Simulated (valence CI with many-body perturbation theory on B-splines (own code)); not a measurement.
**Hyperfine factors and g values of Lr LXXXIII**

Level of theory: relativistic CI+MBPT: three valence electrons over a frozen Dirac-Fock core [Ar], a basis of 7 s, 7 p, 8 d, 6 f, 4 g, 1 h functions for each j, with the one-electron correlation potential Σ1, the two-electron term Σ2, the three-electron term Σ3, Breit, model QED; selected CI, second order for the rest, scaled by the run's own slope (own B-spline code, finite nucleus).

The last digits are not significant, and no measured levels were compared; by estimate large intervals hold to a few tenths of a per cent, small ones and those within an open d or f shell to about a per cent. Excitations out of the core, of the other parity, are not computed and may begin above about 364 eV (a cautious bound); beyond it only levels of the ground parity were kept, without lifetimes. Only levels of the ground parity were solved; by the run's estimate the other parity begins above the list, which can be wrong where configurations are misplaced.

A/g_I is the dipole constant over the nuclear g factor μ/I (μ in nuclear magnetons, uniformly magnetised nucleus), B/Q the quadrupole constant per barn. Both hold the static response of the core; the bare values leave it out. Large factors of s and p1/2 electrons are usually good to 5 to 10 %; those of open d and f shells near neutrality can be off by tens of per cent, and small factors of p3/2, d and f electrons come from cancelling terms and can be off by a factor of two or in sign, in half-filled shells by more. B is blank for J = 1/2, where it vanishes, and for nearly pure S terms. Energies count from the lowest level.

Levels are named by their leading jj configuration (3d3/2^4 stands for four electrons in 3d with j = 3/2), which in mixed levels can hold well under half, so a name can repeat and another be missing. Letters in brackets count levels of one name in rising energy.

```csv
Level,E (Ry),g,A/g_I (MHz),A/g_I bare,B/Q (MHz/b),B/Q bare
(3d3/2^3) J=3/2,0.000,0.752,362000,362000,-267000,-267000
(3d3/2^2 3d5/2) J=5/2 [a],24.553,1.047,200000,202000,-148000,-149000
(3d3/2^2 3d5/2) J=3/2,25.218,1.129,159000,162000,-28400,-28300
(3d3/2^2 3d5/2) J=9/2,25.419,1.002,231000,233000,273000,272000
(3d3/2^2 3d5/2) J=7/2,25.615,1.010,224000,226000,120000,119000
(3d3/2^2 3d5/2) J=1/2,25.812,1.739,-183000,-176000,,
(3d3/2^2 3d5/2) J=5/2 [b],28.681,1.173,136000,139000,446000,445000
(3d3/2 3d5/2^2) J=7/2 [a],49.986,1.126,153000,156000,-61000,-61400
(3d3/2 3d5/2^2) J=9/2,50.470,1.109,168000,171000,53700,52700
(3d3/2 3d5/2^2) J=3/2,51.219,1.066,197000,199000,-233000,-233000
(3d3/2 3d5/2^2) J=11/2,51.380,1.065,192000,194000,498000,498000
(3d3/2 3d5/2^2) J=1/2,51.534,1.552,-100000,-94400,,
(3d3/2 3d5/2^2) J=5/2 [a],51.561,1.321,39200,43100,229000,229000
(3d3/2 3d5/2^2) J=7/2 [b],52.543,1.056,200000,202000,102000,102000
(3d3/2 3d5/2^2) J=5/2 [b],52.766,1.054,205000,207000,-67800,-67800
```

The calculation behind this took 13 s (wall time) on one thread of Intel Xeon at 2.3 GHz. The host was shared, so the time is rough.
